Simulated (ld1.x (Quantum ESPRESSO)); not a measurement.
# Nd: excitation energies, all-electron against RRKJ

```json
{"Element": "Nd", "Generator": "ld1.x (Quantum ESPRESSO) 7.5", "Type": "norm-conserving RRKJ (Kleinman–Bylander form)", "Functional": "LDA (PZ)", "Relativity": "scalar-relativistic", "Frozen core": "[Kr] 4d10", "Valence charge": "14", "Reference configuration": "4f4 5s2 5p6 5d0 6s2 6p0", "Partial waves": "5p (bound): rc 2.85 bohr; 5d (bound, empty): rc 2.70 bohr; 4f (bound): rc 1.35 bohr; 5s (bound): rc 2.10 bohr", "Local potential": "the s channel", "Core correction": "a·sin(br)/r model core inside 0.70 bohr", "rho0": "0.01"}
```

Occupied shells without a wave of their own: 6s. They enter only through the test configuration that unscreens the potential, and ld1.x also counts them in the model core charge.

Energies are relative to the spin-unpolarised reference configuration 4f4 5s2 5p6 5d0 6s2 6p0; without spin polarisation the order of configurations can differ from experiment. Spin-polarised rows fill each open shell by Hund’s rule, majority spin first.

ld1.x takes every shell without a wave as core, so the model core holds the 6s electrons as well and exchange and correlation see them twice. This cancels in the reference configuration, but the file is broken for other ones, and its errors say nothing about a proper core correction.

| valence configuration | charge | ΔE all-electron (eV) | error AE − PS (meV) |
| --- | --- | --- | --- |
| 4f4 5s2 5p6 5d0 6s1 6p0 | +1 | 5.996 | -644 |
| 4f4 5s2 5p6 5d0 6s0 6p0 | +2 | 16.986 | -2031 |
| 4f3 5s2 5p6 5d0 6s0 6p0 | +3 | 39.744 | -3085 |
| 4f3 5s2 5p6 5d1 6s1 6p0 | +1 | 8.366 | -687 |
| 4f3 5s2 5p6 5d0 6s2 6p0 | +1 | 8.412 | +311 |
| 4f2 5s2 5p6 5d0 6s0 6p0 | +4 | 80.209 | -3810 |
| 4f4 5s2 5p6 5d0 6s1.5 6p0 | +0.5 | 2.395 | -252 |
| 4f4 5s2 5p6 5d0 6s2 6p0 (spin-polarised) | 0 | -2.301 | +413 |
| 4f4 5s2 5p6 5d0 6s1 6p0 (spin-polarised) | +1 | 3.395 | -236 |

These tests converged, but a pseudo level misses the all-electron one widely, so the file describes the atom poorly there or has found another state: 4f4 5s2 5p6 5d0 6s0 6p0: empty 6s by 2.0 eV; 4f3 5s2 5p6 5d0 6s0 6p0: empty 6s by 3.0 eV; 4f2 5s2 5p6 5d0 6s0 6p0: empty 6s by 4.5 eV.

The potential misses its own reference levels by up to 0.4 eV.

The run behind this took 2.2 s (wall time) on one thread (processor not recorded).
